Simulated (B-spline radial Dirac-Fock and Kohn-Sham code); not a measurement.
**Magnetic form factor of the 4f shell of Pa⁴¹⁺**

System: the Pa⁴¹⁺ ion, configuration [Kr] 4d10 4f4.

Level of theory: relativistic Hartree-Fock (Dirac-Fock) wave functions, averaged over the configuration; a radial atomic solver. ⟨j_K⟩ is the integral of the 4f radial density with the spherical Bessel function j_K(4πsr), s = sin θ/λ.

Hund's rules give S = 2, L = 6, J = 4 for 4f4, so g = 0.600, and the dipole approximation is F = ⟨j0⟩ + C₂⟨j2⟩ with C₂ = (2 − g)/g = 2.333.

```
s (Å⁻¹)    ⟨j0⟩    ⟨j2⟩    ⟨j4⟩    ⟨j6⟩  F (dipole)
      0  1.0000  0.0000  0.0000  0.0000      1.0000
   0.05  0.9980  0.0008  0.0000  0.0000      0.9999
   0.07  0.9960  0.0016  0.0000  0.0000      0.9997
   0.09  0.9934  0.0026  0.0000  0.0000      0.9996
   0.11  0.9902  0.0039  0.0000  0.0000      0.9993
   0.13  0.9863  0.0055  0.0000  0.0000      0.9991
   0.17  0.9767  0.0093  0.0000  0.0000      0.9983
   0.21  0.9647  0.0140  0.0001  0.0000      0.9974
   0.27  0.9423  0.0228  0.0002  0.0000      0.9955
   0.33  0.9150  0.0334  0.0005  0.0000      0.9929
   0.42  0.8658  0.0521  0.0011  0.0000      0.9874
   0.52  0.8015  0.0759  0.0026  0.0001      0.9785
   0.66  0.6991  0.1118  0.0061  0.0002      0.9599
   0.82  0.5732  0.1521  0.0130  0.0007      0.9280
   1.03  0.4100  0.1959  0.0267  0.0022      0.8672
   1.29  0.2352  0.2268  0.0498  0.0065      0.7644
```

Radial moments of the shell: ⟨r²⟩ = 0.1104, ⟨r⁴⟩ = 0.01943, ⟨r⁶⟩ = 0.005006 in powers of bohr.

Values without a named source are computed, but for edge energies of neutral atoms, which are taken from tables.
